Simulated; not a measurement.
Results of a calculation; reference values are marked as such.
Problem. Isoelectronic series with 24 electrons, all held in the configuration [Ar] 3d5 4s1, which need not be the ground one along the series. Level of theory: scalar-relativistic Kohn-Sham, r2SCAN, spin-polarised, spherical densities, finite nucleus; open shells are filled with parallel spins first (spin-orbit coupling, left out, can overturn this in heavy ions); meta-GGA in the generalised Kohn-Sham scheme; Fermi nuclear charge, rms radius of each element as measured or else 0.836 A^(1/3) + 0.57 fm (a radial shooting solver on a logarithmic mesh with Libxc functionals). Total energies (hartree) and mean radii <r> (bohr):

| ion | E (hartree) | 3d up | 4s up |
|---|---|---|---|
| Cr | -1050.95919 | 1.461 | 3.283 |
| Ge8+ | -2073.31709 | 0.5890 | 1.379 |
| Zr16+ | -3469.90579 | 0.3972 | 0.9153 |
| Ba32+ | -7439.0219 | 0.2438 | 0.5491 |
| Gd40+ | -10051.6755 | 0.2044 | 0.4552 |
| Hf48+ | -13120.4783 | 0.1759 | 0.3868 |
| Hg56+ | -16684.4294 | 0.1542 | 0.3344 |
| Ra64+ | -20794.7518 | 0.1371 | 0.2925 |
| Cm72+ | -25521.9008 | 0.1232 | 0.2580 |
| Rf80+ | -30962.3563 | 0.1118 | 0.2287 |
| Cn88+ | -37255.8930 | 0.1022 | 0.2032 |

Estimate the row of Cd24+.

Solution. E (hartree) -5252.70505; 3d up 0.3019; 4s up 0.6874.

Run times: 12 timed runs behind this took 0.15 to 0.21 s of wall time each (median 0.16 s), on one thread (processor not recorded).
